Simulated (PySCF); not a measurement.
# Electron correlation in Rh (rhodium, neutral)

[Kr] 4d8 5p1, one real determinant (an excited configuration). Computed with PySCF 2.14 in def2-QZVPPD with the def2 core potential (28 electrons) (7s5p4d4f2g, 88 functions), with a scalar-relativistic core potential. Frozen: 4s2 4p6; 9 electrons correlated.

```csv
level,correlation energy (mhartree)
CCSD,-239.63
(T),-10.76
CCSD(T),-250.39
```

Diagnostics: T1 = 0.027, D1 = 0.1131, largest double amplitude 0.039.

The real determinant used has ⟨L²⟩ near 14 against 20 for a pure G term, so it mixes terms.

Cost of the coupled-cluster step: about 40 core-seconds, for 9 correlated electrons.

The reference is one real determinant that mixes LS terms of this configuration.
